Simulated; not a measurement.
Isolated molecules relaxed with PBE0-D4/def2-TZVP; ΔE leaves out vibrations. CCSD(T)/CBS is the MP2 limit (def2-TZVPP, def2-QZVPP) plus CCSD(T) − MP2 in def2-TZVPP, frozen cores. This one scheme is used for every species. Functionals use def2-TZVPP. Elements past krypton have def2 core potentials. For I outer-core shells are correlated without core-valence functions, which leaves a few kJ/mol of doubt a bond. Each species was taken in one conformer, which may not be the lowest.

Consider the formal hydrolysis of a C–C bond: `FC(F)C(Cl)I` + H₂O → `OC(Cl)I` + `FCF`.

`FC(F)C(Cl)I`:

```xyz
8

F    -0.627   -1.389   -0.925
C     0.268   -0.420   -0.639
F     0.407    0.334   -1.752
C    -0.270    0.452    0.485
Cl    0.851    1.763    0.807
I    -0.630   -0.740    2.223
H     1.232   -0.874   -0.394
H    -1.230    0.875    0.196
```

H₂O:

Cartesian coordinates in Å:
```
O 0.119 0.339 -0.151
H -0.298 -0.392 -0.612
H 0.179 0.054 0.763
```

`OC(Cl)I`:

Cartesian coordinates in Å:
```
O 0.660 0.214 0.967
C -0.241 0.224 -0.038
Cl -1.484 -1.038 0.132
I 0.696 0.052 -2.003
H 1.115 -0.636 0.992
H -0.745 1.184 -0.051
```

`FCF`:

```xyz
5

F    -0.621   -1.000    0.575
C    -0.005    0.014   -0.072
F     0.719    0.722    0.823
H     0.674   -0.406   -0.820
H    -0.766    0.669   -0.506
```

| species | CAM-B3LYP energy (Eh) |
| --- | --- |
| `FC(F)C(Cl)I` | -1035.06693 |
| H₂O | -76.43858 |
| `OC(Cl)I` | -872.46646 |
| `FCF` | -239.02909 |

**Question.** Work out ΔE.

**Answer.** ΔE = (-872.46646) + (-239.02909) − (-1035.06693) − (-76.43858) = 0.00996 Eh = +0.27 eV. CCSD(T)/CBS gives +0.47 eV.

Largest T1 diagnostic among the species: 0.011.

The D4 term adds +0.08 eV with B3LYP and +0.04 eV with PBE0; it sums over pairs of atoms, weighted by their polarisabilities, and B3LYP, whose exchange is more repulsive, gets the larger term. From r2SCAN to r2SCAN0 (25 % exact exchange), in def2-TZVPP and without D4, ΔE moves by +0.05 eV.

B3LYP here is the variant with VWN-RPA as its local correlation; programs differ in this.

Wall-clock times of runs on species here (3 to 8 atoms): PBE0-D4/def2-TZVPP single point (4 runs), 0.2 to 4.3 s each on 2 to 4 threads; CCSD(T)/def2-QZVPP single point (2 runs), 1.4 to 17 s each on 2 threads; PBE0-D4/def2-TZVP relaxation (4 runs), 0.8 to 36 s each on 2 to 4 threads; MP2/def2-QZVPP single point (2 runs), 17 to 27 s each on 2 to 4 threads; CCSD(T)/def2-TZVPP single point (4 runs), 0.3 s to 7 min each on 2 to 4 threads; PBE0-D4/def2-TZVP vibrational analysis (4 runs), 0.8 s to 3.1 min each on 2 to 4 threads. The processor was Arm Neoverse V1 (where recorded). Some hosts were shared, and the program was a development build.
